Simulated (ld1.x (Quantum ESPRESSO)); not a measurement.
## Pm PAW: all-electron and pseudo phase curves

```
Element                 : promethium
Generator               : ld1.x (Quantum ESPRESSO) 7.5
Type                    : PAW
Functional              : PBE
Relativity              : scalar-relativistic
Frozen core             : [Kr] 4d10
Valence charge          : 15
Reference configuration : 4f5 5s2 5p6 5d0 6s1.75 6p0.25
Partial waves           : 5s (bound): rcut 2.25, rcutus 2.60 bohr; 6s (bound): rcut 2.25, rcutus 2.60 bohr; 5p (bound): rcut 2.20, rcutus 2.95 bohr; 6p (bound): rcut 2.20, rcutus 2.95 bohr; 5d (bound, empty): rcut 2.60, rcutus 2.80 bohr; 5d channel at 0.35 Ry: rcut 2.60, rcutus 2.80 bohr; 4f (bound): rcut 1.30, rcutus 1.40 bohr; 4f channel at 0.3 Ry: rcut 1.30, rcutus 1.40 bohr
Local potential         : all-electron potential smoothed inside 1.60 bohr (lloc = -1)
Core correction         : Bessel-smoothed model core inside 1.10 bohr
Augmentation charge     : PSQ, inside the norm-conserving radii
```

The phase is arctan(r·u′/u) with u = r·R(r), unwrapped; energies in Ry, scanned from -5 to 5 Ry. A pole is an energy at which the radial function vanishes at the test radius. The pseudo phase is shifted by a multiple of π to meet the all-electron one at the reference energy, and phase errors are pseudo minus all-electron; the curves can meet again beyond the range given. Levels narrower than the energy grid can be missing from the lists of poles.

```csv
channel,radius (bohr),reference energy (Ry),"poles, all-electron","poles, pseudo",unbroken range about the reference energy with phases within 0.05 rad,phase error 1 Ry above the reference energy (rad)
s,3.18,-0.27,"-3.06, 2.04","-3.06, 0.03, 2.82",below -0.1,-3.037
p,3.18,-0.10,"-1.57, 3.18","-1.60, 1.76",-1.7 to 0.3,-0.556
d,3.18,-0.15,0.51,"0.51, 4.48",below 2.2,-0.000
f,3.18,-0.18,"-0.14, 2.97","-0.14, 2.97",the whole range,-0.000
```

The ghost test of this file was not conclusive. Its overlap operator is not positive definite in a basis up to 400 Ry (lowest eigenvalue p -0.43), so the file is unfit for use: the generalised eigenproblem breaks down once the basis is large enough, and its test numbers describe a broken file.

Phases in the s channel:

```csv
E (Ry),all-electron,pseudo
-5.00,1.414,1.414
-4.48,1.402,1.401
-3.96,1.383,1.382
-3.44,1.339,1.337
-2.92,-1.709,-1.710
-2.40,-1.782,-1.785
-1.88,-1.830,-1.834
-1.36,-1.899,-1.905
-0.84,-2.037,-2.044
-0.32,-2.449,-2.450
0.20,-3.779,-6.604
0.72,-4.409,-7.445
1.24,-4.591,-7.663
1.76,-4.679,-7.759
2.28,-4.737,-7.814
2.80,-4.786,-7.853
3.32,-4.839,-7.883
3.84,-4.913,-7.910
4.36,-5.051,-7.936
4.88,-5.492,-7.964
```

Cost: the calculation behind this took 5.4 s of wall time on one thread (processor not recorded).
